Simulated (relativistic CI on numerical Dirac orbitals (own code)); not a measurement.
## Calculated levels, Pa⁹⁺

Method of calculation: Dirac-Coulomb-Breit CI, KLI orbitals optimised for each configuration, model QED, unscaled Slater integrals (own radial code, finite nucleus).

Configurations in the expansion (outside the closed core [Xe] 4f14): 5d10.6s2.6p2, 5d10.6s2.6p.5f, 5d10.6s.6p3, 5d10.6s2.6p.6d, 5d10.6p4, 5d10.6s2.5f.6d, 5d10.6s.6p2.6d, 5d10.6s2.6p.6f, 5d10.6s.6p.5f2, 5d10.6s.6p2.5f, 5d10.6s2.5f.7s, 5d10.6s2.6p.7s, 5d10.6p3.5f, 5d10.6s2.6p.6g, 5d10.6s.6p2.6f, 5d10.6s2.6p.7p, 5d9.6s2.6p2.5f, 5d10.6s2.5f.5g, 5d10.6p3.6d, 5d10.6s.6p2.6g, 5d10.6s.6p.6d2, 5d10.6s2.6p.5g, 5d10.6s2.6p.7d, 5d10.6s2.6d.6f, 5d10.6s.6p2.7s, 5d10.6s2.5f2, 5d10.6s.5f2.6d, 5d10.6s.5f3, 5d10.6s2.6d2, 5d10.6s.6d3, 5d10.6s.5f.6d2, 5d10.6p2.5f2, 5d10.6p.5f3, 5d10.6p.5f2.6d, 5d10.6p.5f2.6f, 5d10.6p2.6d2, 5d10.6p.5f.6d2, 5d10.6p.6d3, 5d10.6p.6d2.6f, 5d10.6s.6p.5f.6d, 5d10.6s.5f.6d.6f, 5d10.6s2.6f2, 5d10.6s.6d.6f2, 5d10.6s.5f.6f2, 5d10.6s2.5f.6f, 5d10.6s.5f2.6f, 5d10.6s2.6d.7s, 5d10.6s.6d2.7s, 5d10.6s.5f.6d.7s, 5d10.6s2.5g2, 5d10.6s.5g2.6d, 5d10.6s.5f.5g2, 5d10.6s.6p.5f.7s, 5d10.6s.5f2.7s, 5d10.6p.5f.6d.7s, 5d10.6s.5f.6f.7s, 5d10.6p.5f2.7s, 5d10.6s2.7s2, 5d10.6s.6d.7s2, 5d10.6s.5f.7s2. Double excitations out of closed p, d and f shells are left out; levels of such configurations are missing from the list, as are those of other unlisted configurations, and high levels can miss mixing partners. Some configurations lack a partner that the ground configuration has and come out too high, among them 5d9.6s2.6p2.5f, 5d10.6s.6p2.6f, 5d10.6s.6p2.6g, 5d10.6s2.6p.7s, 5d10.6s2.6p.6g.

The lowest level is 5d10.6s2.6p2 3P_0, with 73 % of that term; Hund's rules for 5d10.6s2.6p2 give 3P with J = 0, in agreement.

```tsv
No.	Configuration	Term	J	E (cm⁻¹)	%	Landé g	Lifetime (s)	jj configuration (%)
1	5d10.6s2.6p2	3P	0	0	73			6p1/2^2 (98)
2	5d10.6s2.6p2	3P	1	84523	99	1.501	1.31e-04	6p1/2 6p3/2 (99)
3	5d10.6s2.6p2	1D	2	91998	59	1.192	1.64e-03	6p1/2 6p3/2 (96)
4	5d10.6s2.6p.5f	3G	3	164285	69	0.832	1.65e-02	6p1/2 5f5/2 (99)
5	5d10.6s2.6p.5f	3F	2	171883	41	0.973	6.44e-05	6p1/2 5f5/2 (76)
6	5d10.6s2.6p.5f	3D	3	175183	45	1.177	1.67e-03	6p1/2 5f7/2 (98)
7	5d10.6s2.6p.5f	3G	4	177887	45	1.097	2.62e-03	6p1/2 5f7/2 (97)
8	5d10.6s2.6p2	3P	2	186846	43	1.177	5.53e-05	6p3/2^2 (75)
9	5d10.6s2.6p2	1S	0	203928	71		3.69e-05	6p3/2^2 (96)
10	5d10.6s.6p3	5S°	2	235114	43	1.648	1.05e-09	6s 6p3/2 (90)
11	5d10.6s2.6p.5f	1F	3	255642	36	0.960	5.66e-05	6p3/2 5f5/2 (93)
12	5d10.6s2.6p.5f	3F	4	261026	53	1.158	8.66e-05	6p3/2 5f7/2 (51)
13	5d10.6s.6p3	3D°	1	261570	43	0.978	8.39e-11	6s 6p3/2 (85)
14	5d10.6s2.6p.5f	3D	2	264682	53	0.961	4.66e-05	6p3/2 5f5/2 (95)
15	5d10.6s2.6p.5f	3G	5	266705	98	1.200	1.33e-04	6p3/2 5f7/2 (98)
16	5d10.6s2.6p.5f	3D	3	267234	52	1.195	3.09e-05	6p3/2 5f7/2 (92)
17	5d10.6s2.6p.5f	3D	1	269910	98	0.498	4.42e-05	6p3/2 5f5/2 (98)
18	5d10.6s2.6p.5f	1G	4	274554	72	1.043	7.34e-05	6p3/2 5f5/2 (50)
19	5d10.6s2.6p.5f	1D	2	283928	65	1.027	5.12e-05	6p3/2 5f7/2 (94)
20	5d10.6s2.6p.6d	3F°	2	306984	44	0.720	7.26e-10	6p1/2 6d3/2 (60)
21	5d10.6s.6p3	3D°	2	309543	41	1.476	1.98e-09	6s 6p1/2 6p3/2^2 (79)
22	5d10.6s.6p2.5f	5G°	3	317169	25	1.143	5.29e-10	6s 6p1/2^2 5f5/2 (68)
23	5d10.6s.6p2.5f	5G°	2	320680	35	0.692	3.11e-10	6s 6p1/2^2 5f5/2 (52)
24	5d10.6s.6p3	3D°	3	323512	53	1.245	6.64e-10	6s 6p1/2 6p3/2^2 (53)
25	5d10.6s.6p2.5f	5D°	4	326759	29	1.304	7.03e-10	6s 6p1/2^2 5f7/2 (89)
26	5d10.6s2.6p.6d	3D°	1	334580	50	0.922	1.41e-11	6p1/2 6d3/2 (78)
27	5d10.6s.6p2.5f	3G°	3	340547	32	1.002	1.88e-10	6s 6p1/2^2 5f7/2 (64)
28	5d10.6s2.5f2	3H	4	343101	93	0.810	4.21e-05	5f5/2^2 (90)
29	5d10.6s2.6p.6d	3P°	2	345010	30	1.176	3.18e-11	6p1/2 6d5/2 (66)
30	5d10.6s.6p3	3P°	0	345234	92		1.34e-10	6s 6p1/2 6p3/2^2 (92)
31	5d10.6s2.5f2	3H	5	347929	98	1.033	7.79e-05	5f5/2 5f7/2 (98)
32	5d10.6s2.6p.6d	3F°	3	348920	36	1.130	5.37e-11	6p1/2 6d5/2 (47)
33	5d10.6s2.5f2	3F	2	349605	93	0.683	3.39e-06	5f5/2^2 (74)
34	5d10.6s2.5f2	3H	6	352660	97	1.164	2.61e-04	5f7/2^2 (75)
35	5d10.6s2.5f2	3F	3	353009	98	1.083	6.21e-06	5f5/2 5f7/2 (98)
36	5d10.6s2.5f2	3F	4	353702	57	1.137	2.06e-05	5f5/2 5f7/2 (88)
37	5d10.6s.6p3	3P°	1	355067	37	1.214	4.35e-11	6s 6p1/2 6p3/2^2 (78)
38	5d10.6s2.5f2	1G	4	360021	54	1.100	6.65e-05	5f7/2^2 (93)
39	5d10.6s.6p3	1D°	2	361448	52	1.134	2.87e-11	6s 6p1/2 6p3/2^2 (66)
40	5d10.6s.6p3	3S°	1	365637	32	1.397	2.73e-11	6s 6p1/2 6p3/2^2 (85)
41	5d10.6s2.5f2	1D	2	366506	63	1.137	2.55e-06	5f5/2 5f7/2 (64)
42	5d10.6s2.5f2	3P	0	368226	95		1.99e-06	5f5/2^2 (72)
43	5d10.6s2.5f2	3P	1	370030	98	1.500	1.36e-06	5f5/2 5f7/2 (98)
44	5d10.6s2.5f2	1I	6	370298	97	1.002	9.30e-05	5f5/2 5f7/2 (75)
45	5d10.6s2.5f2	3P	2	373926	68	1.345	2.21e-06	5f7/2^2 (83)
46	5d10.6s.6p2.5f	5G°	3	384616	44	1.101	1.82e-09	6s 6p1/2 6p3/2 5f5/2 (90)
47	5d10.6s.6p2.5f	5G°	4	386725	62	1.220	4.57e-09	6s 6p1/2 6p3/2 5f5/2 (57)
48	5d10.6s.6p2.5f	5F°	2	387318	35	0.998	1.96e-09	6s 6p1/2 6p3/2 5f5/2 (92)
49	5d10.6s.6p2.5f	5F°	1	390733	74	0.265	3.29e-09	6s 6p1/2 6p3/2 5f5/2 (96)
50	5d10.6s.6p2.5f	5G°	5	392702	62	1.285	7.22e-09	6s 6p1/2 6p3/2 5f7/2 (90)
51	5d10.6s.6p2.5f	5D°	3	398549	30	1.188	7.18e-10	6s 6p1/2 6p3/2 5f7/2 (88)
52	5d10.6s.6p2.5f	3G°	4	399584	49	1.177	1.36e-09	6s 6p1/2 6p3/2 5f5/2 (55)
53	5d10.6s2.5f2	1S	0	401451	93		4.15e-07	5f7/2^2 (71)
54	5d10.6s.6p2.5f	3G°	5	404263	42	1.243	1.33e-09	6s 6p1/2 6p3/2 5f5/2 (49)
55	5d10.6s.6p2.5f	5F°	2	405426	22	1.031	8.28e-11	6s 6p1/2 6p3/2 5f5/2 (65)
56	5d10.6s.6p2.5f	3F°	3	405627	31	1.176	1.55e-10	6s 6p1/2 6p3/2 5f5/2 (71)
57	5d10.6s.6p2.5f	5D°	1	407914	38	1.166	1.48e-10	6s 6p1/2 6p3/2 5f5/2 (72)
58	5d10.6s.6p2.5f	5D°	0	408273	48		1.52e-10	6s 6p1/2 6p3/2 5f5/2 (73)
59	5d10.6s.6p2.5f	3D°	2	408597	34	1.194	5.55e-10	6s 6p1/2 6p3/2 5f7/2 (70)
60	5d10.6s.6p2.5f	3G°	4	409309	37	1.184	1.28e-09	6s 6p1/2 6p3/2 5f5/2 (42)
61	5d10.6s.6p2.5f	5G°	6	409784	57	1.261	2.18e-09	6s 6p1/2 6p3/2 5f7/2 (90)
62	5d10.6s2.6p.6d	3P°	2	417097	29	1.326	1.48e-10	6p3/2 6d5/2 (44)
63	5d10.6s.6p2.5f	3G°	3	418319	35	1.038	8.27e-11	6s 6p1/2 6p3/2 5f7/2 (51)
64	5d10.6s.6p2.5f	3F°	4	418369	53	1.191	4.09e-10	6s 6p1/2 6p3/2 5f7/2 (70)
65	5d10.6s.6p2.5f	3F°	2	422422	24	0.987	2.93e-11	6s 6p1/2 6p3/2 5f7/2 (30)
66	5d10.6s.6p2.5f	3G°	5	422831	57	1.146	8.20e-10	6s 6p1/2 6p3/2 5f7/2 (57)
67	5d10.6s2.6p.6d	3P°	1	424297	25	1.119	4.17e-11	6p3/2 6d3/2 (49)
68	5d10.6s2.6p.6d	3F°	4	424510	67	1.173	2.64e-10	6p3/2 6d5/2 (67)
69	5d10.6s2.6p.6d	3F°	3	426362	26	1.110	2.64e-11	6p3/2 6d3/2 (58)
70	5d10.6s.6p2.5f	3F°	2	429361	44	0.856	6.69e-11	6s 6p1/2 6p3/2 5f7/2 (54)
```

Energies count from the lowest computed level; ° marks odd parity; lifetimes are radiative, by E1, M1, E2, M2, E3 decay to levels of this space only. Filled j subshells are mostly left out of the jj labels.

The mean weight of the leading LS term, summed over parents, in these 70 levels is 55 %, and that of the leading jj configuration (from the same eigenvectors) 76 %, so jj coupling describes them better and the LS labels are nominal.

At this charge transitions that keep the count of f electrons are usually good to a few per cent. Levels and lines within the n = 5 or 6 shells can be off by up to 10 % or somewhat more, and those that change n by about 2 %, since core polarisation is missing. Levels that differ in their count of f electrons can be misplaced by several ten thousand cm⁻¹, since the correlation energy of f electrons is missing or only estimated; rates across such gaps can be off by orders of magnitude.

LS names give the leading component of a level, which can be under half, so a name can repeat, a term be missing and a line seem to break the LS rules.

The calculation behind this took 14 s on one thread of Arm Neoverse V1. The host was shared with other jobs, which can slow a run.
